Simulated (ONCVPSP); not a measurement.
## Ce: ONCV pseudisation with LDA (Perdew-Zunger), scalar-relativistic reference atom.

cerium, optimised norm-conserving Vanderbilt (ONCV), made with ONCVPSP 4.0.1 (LDA (Perdew-Zunger), scalar-relativistic). Core [Kr], reference 4d10 4f1 5s2 5p6 5d1 6s2. Waves: 5s+6s: rc 2.20 bohr, ncon 4, nbas 8, qcut 4.2 1/bohr, 3 projectors, debl 3.5 Ha; 5p: rc 2.80 bohr, ncon 5, nbas 8, qcut 5.9 1/bohr, 2 projectors, debl 3.6 Ha; 4d+5d: rc 1.15 bohr, ncon 3, nbas 8, qcut 16.1 1/bohr, 2 projectors; 4f: rc 1.00 bohr, ncon 3, nbas 8, qcut 15.7 1/bohr, local. Local part: the f channel. Core correction: Teter function, fcfact 2.75, rcfact 1.35.

Calculated quality:

```json
{"Cutoffs needed": "104 Ha and 114 Ha (the cutoffs (Ha) at which the residual kinetic energy of the hardest occupied pseudo-wave falls to 1 and 0.1 mHa per electron)", "Ghost test": "ghosts flagged at negative energy: s at -403.5 eV, p at -244.2 eV; GHOST(+) flagged for s at 199.6 eV; a true bound ghost makes a file unfit for plane-wave use", "Configuration tests": "1 of 4 tests not solved or not reliable", "rms error of d²Exc/dni dnj": "4.77 mHa without and 2.69 mHa with the model core"}
```

Generation and tests took about 5.6 s on one core of a shared server CPU.
